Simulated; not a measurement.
Calculated with an electronic-structure code (gas phase, PBE0-D4/def2-TZVP geometries, no zero-point term in ΔE). CCSD(T)/CBS is the MP2 limit (def2-TZVPP, def2-QZVPP) plus CCSD(T) − MP2 in def2-TZVPP, frozen cores. This one scheme is used for every species. DFT in def2-TZVPP. HSE06 is defined as in plane-wave codes. One conformer a species, not always the lowest.

Consider the redistribution: `CNBB(O)S` + `BO` → `CNBO` + `BB(O)S`.

(1) Is it downhill or uphill in electronic energy at CCSD(T)/CBS, and by how much? (An estimate is asked.)

(2) What do these levels give: r2SCAN0-D4, CAM-B3LYP-D4, r2SCANh, HSE06, LC-ωPBE, HF/CBS(def2)? (Estimate.)

Largest T1 diagnostic among the species: 0.014.

## Answers

(1) The program gave: Uphill: ΔE = +42.1 kJ/mol.

(2) The calculation gave: r2SCAN0-D4 35.7, CAM-B3LYP-D4 39.9, r2SCANh 36.1, HSE06 37.7, LC-ωPBE 37.6, HF/CBS(def2) 22.9 kJ/mol.

From PBE to PBE0 (25 % exact exchange), in def2-TZVPP and without D4, ΔE moves by −4.5 kJ/mol. Leaving LDA and LC-ωPBE aside and taking each functional with its dispersion term where it has one, the values, not all of them listed here, spread over 10.0 kJ/mol, from B97M-V to PBE-D4. LDA lies +3.4 kJ/mol from PBE without D4. At CCSD(T), def2-SVP lies +12.9 kJ/mol from the extrapolated value and def2-TZVPP +1.6 kJ/mol.

Wall times of runs on species here (5 to 13 atoms): CCSD(T)/def2-SVP single point (4 runs), 0.3 to 10 s each; PBE0-D4/def2-TZVP vibrational analysis (4 runs), 13 s to 4.1 min each. They ran on 2 to 4 threads of AMD EPYC 9B45 or Arm Neoverse V2 (where recorded). Some hosts were shared with other jobs. The program was a development build.
